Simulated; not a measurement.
Molecular dynamics of H27C6N5

Input file:

```yaml
accuracy: low
crystal:
  lattice:
    - [7.348979, 0.0, 0.0]
    - [0.0, 7.348979, 0.0]
    - [0.0, 0.0, 7.348979]
  atoms:
    - { symbol: C, position: [0.5828279, 0.84762081, 0.23007378] }
    - { symbol: C, position: [0.53459475, 0.9848823, 0.12287859] }
    - { symbol: H, position: [0.66054786, 0.86836244, 0.35437073] }
    - { symbol: H, position: [0.54582394, 0.70852542, 0.19573816] }
    - { symbol: H, position: [0.56910605, 1.12519791, 0.15509301] }
    - { symbol: H, position: [0.46081789, 0.96131276, -0.00291332] }
    - { symbol: C, position: [0.7616565, 0.45673517, 0.57574272] }
    - { symbol: C, position: [0.70646086, 0.39300315, 0.41486684] }
    - { symbol: H, position: [0.82423366, 0.59103803, 0.59126009] }
    - { symbol: H, position: [0.74473662, 0.37586741, 0.6993032] }
    - { symbol: H, position: [0.72294542, 0.47211071, 0.2904965] }
    - { symbol: H, position: [0.64149977, 0.25951332, 0.40114242] }
    - { symbol: C, position: [-0.07362302, 0.17849644, -0.00342937] }
    - { symbol: C, position: [0.07930623, 0.12684857, 0.0799043] }
    - { symbol: H, position: [-0.14633583, 0.08848715, -0.09653196] }
    - { symbol: H, position: [-0.13267712, 0.31299065, 0.01955258] }
    - { symbol: H, position: [0.13887532, -0.00743792, 0.05642202] }
    - { symbol: H, position: [0.15088777, 0.21815013, 0.17278478] }
    - { symbol: "N", position: [0.40992107, 0.60030641, 0.88706123] }
    - { symbol: H, position: [0.41989662, 0.72054721, 0.81635758] }
    - { symbol: H, position: [0.54168428, 0.56242427, 0.90992719] }
    - { symbol: H, position: [0.35844577, 0.50475443, 0.79748839] }
    - { symbol: "N", position: [0.21851836, 0.31976164, 0.6435986] }
    - { symbol: H, position: [0.19780845, 0.36318241, 0.51151669] }
    - { symbol: H, position: [0.2540891, 0.18543137, 0.6410487] }
    - { symbol: H, position: [0.09782266, 0.32708613, 0.71344829] }
    - { symbol: "N", position: [0.95721554, 0.91499156, 0.53284541] }
    - { symbol: H, position: [1.0611484, 0.82574272, 0.55913235] }
    - { symbol: H, position: [0.95834902, 0.93589311, 0.39480439] }
    - { symbol: H, position: [0.99696994, 1.03676299, 0.58789799] }
    - { symbol: "N", position: [0.51842864, -0.01261896, 0.66473863] }
    - { symbol: H, position: [0.5260367, 0.11693193, 0.71497718] }
    - { symbol: H, position: [0.65017463, -0.05731501, 0.6524934] }
    - { symbol: H, position: [0.47364763, 0.00077246, 0.53381937] }
    - { symbol: "N", position: [0.19425518, 0.55428261, 0.26891541] }
    - { symbol: H, position: [0.24986308, 0.65863743, 0.34258352] }
    - { symbol: H, position: [0.25345644, 0.56572009, 0.14175713] }
    - { symbol: H, position: [0.06034092, 0.58727555, 0.25177947] }
basis:
  ecutwfc: 420.0
kpoints:
  mp_grid: { grid: [1, 1, 1] }
hamiltonian:
  xc: pbe
  dispersion: d3bj
scf:
  occupations: { method: fermi_dirac, width: 0.02 }
  lower_state_search: "off"
md:
  timestep: 0.75
  n_steps: 300
  ensemble: nvt_langevin
  temperature: 400.0
  initial_velocities: maxwell_boltzmann
  seed: 684102
  friction: 0.02
```

Command:

```bash
$ dft run input.yaml --threads 1 --pin off --max-ram 3072MiB --backend cpu --events-out ev --progress --plain --runs-dir out
```

It starts from a partly relaxed structure (largest force component 0.22 eV/Å).

Output, in part (step lines):

```
md step     0: t =     0.00 fs  T =   389.5 K  F+E_penalty+E_count = -3861.42133626 eV  E_kin = 1.913048 eV  (9 SCF iters)
[... lines left out ...]
```

The steps, from the saved trajectory:

```json
{"time (fs)": "0.0", "T (K)": "389", "potential energy less start (eV)": "0.000"}
{"time (fs)": "7.5", "T (K)": "195", "potential energy less start (eV)": "1.036"}
{"time (fs)": "15.0", "T (K)": "262", "potential energy less start (eV)": "0.918"}
{"time (fs)": "22.5", "T (K)": "340", "potential energy less start (eV)": "0.828"}
{"time (fs)": "30.0", "T (K)": "341", "potential energy less start (eV)": "1.115"}
{"time (fs)": "37.5", "T (K)": "300", "potential energy less start (eV)": "1.298"}
{"time (fs)": "45.0", "T (K)": "290", "potential energy less start (eV)": "1.493"}
{"time (fs)": "52.5", "T (K)": "340", "potential energy less start (eV)": "1.348"}
{"time (fs)": "60.0", "T (K)": "329", "potential energy less start (eV)": "1.463"}
{"time (fs)": "67.5", "T (K)": "301", "potential energy less start (eV)": "1.698"}
{"time (fs)": "75.0", "T (K)": "366", "potential energy less start (eV)": "1.815"}
{"time (fs)": "82.5", "T (K)": "375", "potential energy less start (eV)": "2.011"}
{"time (fs)": "90.0", "T (K)": "422", "potential energy less start (eV)": "1.630"}
{"time (fs)": "97.5", "T (K)": "409", "potential energy less start (eV)": "1.799"}
{"time (fs)": "105.0", "T (K)": "419", "potential energy less start (eV)": "1.687"}
{"time (fs)": "112.5", "T (K)": "435", "potential energy less start (eV)": "1.775"}
{"time (fs)": "120.0", "T (K)": "396", "potential energy less start (eV)": "1.385"}
{"time (fs)": "127.5", "T (K)": "388", "potential energy less start (eV)": "1.772"}
{"time (fs)": "135.0", "T (K)": "421", "potential energy less start (eV)": "1.582"}
{"time (fs)": "142.5", "T (K)": "419", "potential energy less start (eV)": "1.618"}
{"time (fs)": "150.0", "T (K)": "415", "potential energy less start (eV)": "1.696"}
{"time (fs)": "157.5", "T (K)": "464", "potential energy less start (eV)": "1.533"}
{"time (fs)": "165.0", "T (K)": "389", "potential energy less start (eV)": "1.650"}
{"time (fs)": "172.5", "T (K)": "348", "potential energy less start (eV)": "1.855"}
{"time (fs)": "180.0", "T (K)": "360", "potential energy less start (eV)": "1.670"}
{"time (fs)": "187.5", "T (K)": "349", "potential energy less start (eV)": "1.673"}
{"time (fs)": "195.0", "T (K)": "403", "potential energy less start (eV)": "1.602"}
{"time (fs)": "202.5", "T (K)": "417", "potential energy less start (eV)": "1.657"}
{"time (fs)": "210.0", "T (K)": "417", "potential energy less start (eV)": "1.735"}
{"time (fs)": "217.5", "T (K)": "394", "potential energy less start (eV)": "1.795"}
{"time (fs)": "225.0", "T (K)": "396", "potential energy less start (eV)": "1.616"}
```

The run went to its last step. A run of 0.23 ps of so small a system gives no equilibrium averages. Limits of this set-up: coarse k mesh, low accuracy level.

Mean squared displacements from the first frame to the last, about the centre of mass: C 0.41 Å², H 1.90 Å², N 0.39 Å².

Last frame:

```xyz
38
Lattice="7.3490 0.0000 0.0000 0.0000 7.3490 0.0000 0.0000 0.0000 7.3490" Properties=species:S:1:pos:R:3
C 3.650 6.107 2.071
C 3.646 7.192 1.294
H 3.551 6.251 3.119
H 3.828 5.106 1.795
H 3.634 8.254 1.802
H 3.729 7.173 0.224
C 4.674 2.988 3.931
C 5.337 2.726 2.828
H 3.651 3.351 3.800
H 5.121 2.784 4.927
H 4.816 2.767 1.874
H 6.336 2.343 2.770
C -0.731 1.390 -0.096
C -0.026 0.249 -0.090
H -1.824 1.340 -0.287
H -0.281 2.373 -0.153
H -0.589 -0.631 -0.064
H 1.064 0.356 -0.091
N 3.272 4.213 6.173
H 2.578 4.937 5.915
H 4.152 4.480 5.847
H 2.874 3.404 5.726
N 1.515 2.282 5.123
H 1.310 2.852 4.331
H 1.050 1.378 4.953
H 1.238 2.780 5.984
N 6.964 6.277 3.501
H 7.823 5.985 3.105
H 6.432 5.425 3.659
H 6.393 6.694 2.739
N 3.902 0.068 4.824
H 4.435 0.791 4.318
H 3.268 0.515 5.417
H 4.624 -0.391 5.287
N 2.104 3.189 1.805
H 1.039 3.231 1.542
H 2.413 3.678 0.967
H 2.359 2.197 1.613
```

Time of the run: 11 min on 1 thread of Arm Neoverse V1 (shared host), peak memory 0.43 GiB.
